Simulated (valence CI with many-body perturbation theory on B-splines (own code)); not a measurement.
# Questions on Mc LXV

Level of theory: relativistic CI+MBPT: five valence electrons over a frozen Dirac-Fock core [Kr] 4d10, a basis of 7 s, 7 p, 7 d, 7 f, 4 g, 2 h functions for each j, with the one-electron correlation potential Σ1, the two-electron term Σ2, the three-electron term Σ3, Breit, model QED; selected CI, second order for the rest, scaled by the run's own slope (own B-spline code, finite nucleus).

The last digits are not significant, and no measured levels were compared; by estimate large intervals hold to a few tenths of a per cent, small ones and those within an open d or f shell to about a per cent. Among the levels kept, up to 970 cm⁻¹ of a level comes from second order outside the variational space, and about a tenth of that is noise between levels of different J, which matters for small intervals. Only levels of the ground parity were solved; by the run's estimate the other parity begins above the list, which can be wrong where configurations are misplaced. The start configuration was taken from a lighter ion of the sequence.

Levels are named by their leading jj configuration (3d3/2^4 stands for four electrons in 3d with j = 3/2), which in mixed levels can hold well under half, so a name can repeat and another be missing.

Rates and lifetimes use the calculated energies. Strong lines usually hold to 10 to 20 %, long lifetimes can be off by a factor of two.

(1) What is the ground level?

(2) What is the ionisation energy?

(3) How well does LS coupling describe the low levels?

(4) Name the longest-lived excited levels whose lifetime is computed, and their main decay.

Answers

(1) (4f5/2^5) J=5/2, composition 33 % 4f⁵ ⁴G° + 24 % 4f⁵ ²F° + 12 % 4f⁵ ⁶H°, g = 0.792.

(2) 4309.5 eV.

(3) Among the lowest 20 levels the leading LS term, summed over configurations, holds 30 % on average. For single configurations the figures are 30 % in LS and 97 % in jj coupling. Terms mix most in the J = 9/2 level at 496800 cm⁻¹, where the leading one holds 21 %.

(4) (4f5/2^4 4f7/2) J=11/2 at 436530 cm⁻¹ lives 38.7 ms, mostly by M1 to (4f5/2^4 4f7/2) J=9/2; (4f5/2^4 4f7/2) J=13/2 at 443560 cm⁻¹ lives 2.67 ms, mostly by M1 to (4f5/2^4 4f7/2) J=15/2. The lifetime of (4f5/2^4 4f7/2) J=15/2 is too uncertain to give, and may be longer. The lifetime of (4f5/2^3 4f7/2^2) J=21/2 is too uncertain to give, and may be longer.

The calculation behind this took 4.2 min (wall time) on one thread of Intel Xeon at 2.3 GHz. The host was shared with other jobs, which can slow a run.
